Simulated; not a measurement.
The same ligand exchange along the group Sc, Y.

Program: an electronic-structure code. Geometries: PBE0-D4/def2-TZVP. ΔE: electronic, gas phase. CBS: MP2 limit from def2 TZ/QZ plus the TZ coupled-cluster correction, frozen cores. This one scheme is used for every species. Functionals use def2-TZVPP. def2 core potentials past Kr. For Sc, Y outer-core shells are correlated without core-valence functions, which leaves a few kJ/mol of doubt a bond. Scalar relativity is left out up to krypton.

```json
{"reaction": "`[CH3][Sc]([F])[F]` + HCl → `[CH3][Sc]([F])[Cl]` + H–F", "PBE-D4 (eV)": "0.14", "RPA@PBE/def2-TZVPP (eV)": "0.11", "B97M-V (eV)": "0.11", "CCSD(T)/CBS(def2) (eV)": "0.02"}
{"reaction": "`[CH3][Y]([F])[F]` + HCl → `[CH3][Y]([F])[Cl]` + H–F", "PBE-D4 (eV)": "0.06", "RPA@PBE/def2-TZVPP (eV)": "-0.02", "B97M-V (eV)": "0.01", "CCSD(T)/CBS(def2) (eV)": "-0.07"}
```

Largest T1 diagnostic: 0.016, for `[CH3][Sc]([F])[F]`.

Wall-clock times of runs on species here: PBE0-D4/def2-TZVP vibrational analysis (6 runs), 1.2 to 95 s each. They ran on 2 to 4 threads of AMD EPYC 7R13 or Arm Neoverse V2 (where recorded). Some shared hosts; development build.
